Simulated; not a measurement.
An input meant for the cluster InGaN₂ (charge 0, singlet; atoms displaced at random, 0.15 Å in each coordinate; with a point charge).

```yaml
crystal:
  periodic: [false, false, false]
  atoms:
    - {symbol: Ga, position_ang: [-0.037656, 2.128780, 0.019340]}
    - {symbol: In, position_ang: [0.091359, -2.510367, 0.134013]}
    - {symbol: N, position_ang: [-0.335875, -0.220454, -0.200634]}
    - {symbol: N, position_ang: [0.708145, 0.302318, 0.069026]}
basis:
  gaussian: {orbitals: def2-SVP, point_charges: [{charge: 2.00, position_ang: [3.279, 0.778, -0.155]}]}
hamiltonian: {xc: {name: B3LYP}}
scf: {omitted_lower_state_checks: [starts]}
relax: {f_tol: 0.001, max_steps: 1}
output: {forces: true}
```

```sh
$ dft run in.yaml --threads 2 --pin off --events-out ev --progress --plain --max-ram 4352MiB
```

Output, abridged:

```
Functional definition: B3LYP
1020 factors; integrals over basis functions are off by at most 3.4e-4 eV
mean field evaluation 1: about -60494.2304 eV, gradient 1.0e2 eV
mean field evaluation 2: about -60141.3169 eV, gradient 2.5e2 eV
mean field evaluation 4: about -60518.6577 eV, gradient 6.0e1 eV
mean field evaluation 8: about -60527.4244 eV, gradient 6.1e-1 eV
mean field evaluation 16: about -60527.4550 eV, gradient 9.9e-4 eV
mean field -60527.45500931 eV, -2224.3429446096 hartree, gradient 5.4e-5 eV, S^2 0.000000; 0 other end points of the search recorded, 0 dependent functions left out
reference -60527.45523582 eV, -2224.3429529335 hartree; 33, 33 occupied and 53, 53 virtual orbitals, 1020 factors
relax step   1: F+E_penalty+E_count = -60527.45500931 eV  Δ(F+E_penalty+E_count) = +0.000e0 eV  max|allowed force component| = 7.639e0 eV/Å  Δτ_max = 0.0000 Å  (32 SCF iters, accepted)
Error: geometry relaxation did not converge after 1 steps: max|allowed force component| = 7.64e0 eV/Å (threshold 1.0e-3). Raise `relax.max_steps` over both its present limit and 1, loosen `relax.f_tol`, or start from a geometry closer to equilibrium. Where this run's directory can be resumed (`checkpoint.write`), a resume goes on for up to `relax.max_steps` more
```

Question: What is wrong with this run?

Answer: The relaxation is allowed too few steps for its threshold. The SCF steps converged, but the relaxation ran out of steps.

Timing: the calculation behind this (4 atoms in its input) lasted 2.2 s of wall time on 2 threads of Intel Xeon Platinum 8488C. The host was shared with other jobs. The program was a development build.
